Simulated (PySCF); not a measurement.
Input for PySCF:
```python
from pyscf import gto, scf, dft

mol = gto.M(
    atom='''
Si    1.577205   -0.218440    0.337196
N    -0.034621   -0.415589   -0.334414
Si   -1.558647    0.441214   -0.157935
H     2.433842   -0.153987   -0.862514
H     1.531444    0.952475    1.195379
H     1.824356   -1.521113    0.987543
H    -0.100268   -1.203620   -0.968523
H    -2.498825   -0.626067    0.234824
H    -1.882210    0.826639   -1.546368
H    -1.325809    1.515965    0.790912
''',
    basis='cc-pvdz',
    charge=1,
    spin=1,
    verbose=5,
)

mf = dft.UKS(mol)
mf.xc = 'camb3lyp'
mf.kernel()
```

Question: What Mulliken (on the basis functions themselves) charges in atom order does PySCF with CAMB3LYP/cc-pVDZ give?

Answer: Si1 0.38, N2 -0.16, Si3 0.38, H4 0.04, H5 0.02, H6 0.04, H7 0.20, H8 0.04, H9 0.04, H10 0.02

Question: What nuclear repulsion energy does CAMB3LYP/cc-pVDZ give?

Answer: 155.0416 Eh

Question: What number of basis functions does CAMB3LYP/cc-pVDZ give?

Answer: 85

Question: What HOMO energy does CAMB3LYP/cc-pVDZ give?

Answer: -15.78 eV

Question: What <S^2> does CAMB3LYP/cc-pVDZ give?

Answer: 0.757

These values belong to the state on which the SCF converged, which isn't shown to be the lowest.
